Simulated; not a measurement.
Consider the formal exchange of groups at the Si–B bond: `B[SiH2]BO` + `N#COC=O` → `O=C[SiH2]BO` + `BOC#N`.

Calculated with an electronic-structure code (gas phase, PBE0-D4/def2-TZVP geometries, no zero-point term in ΔE). CBS: MP2 limit from def2 TZ/QZ plus the TZ coupled-cluster correction, frozen cores. Each species was taken in one conformer, which may not be the lowest.

```tsv
species	CCSD(T)/def2-TZVPP energy (Eh)
`B[SiH2]BO`	-417.35145
`N#COC=O`	-281.55880
`O=C[SiH2]BO`	-505.15555
`BOC#N`	-193.80851
```

Problem. Work out ΔE.

Solution. ΔE = (-505.15555) + (-193.80851) − (-417.35145) − (-281.55880) = -0.05381 Eh = -141.3 kJ/mol. CCSD(T)/CBS gives -145.9 kJ/mol.

Largest T1 diagnostic among the species: 0.017.

From PBE to PBE0 (25 % exact exchange), in def2-TZVPP and without D4, ΔE moves by −6.2 kJ/mol.

Wall-clock times of runs on species here: PBE0-D4/def2-TZVP vibrational analysis (3 runs), 47 to 89 s each. They ran on 2 threads of Arm Neoverse V1 or Intel Xeon Platinum 8488C. Shared hosts; development build.
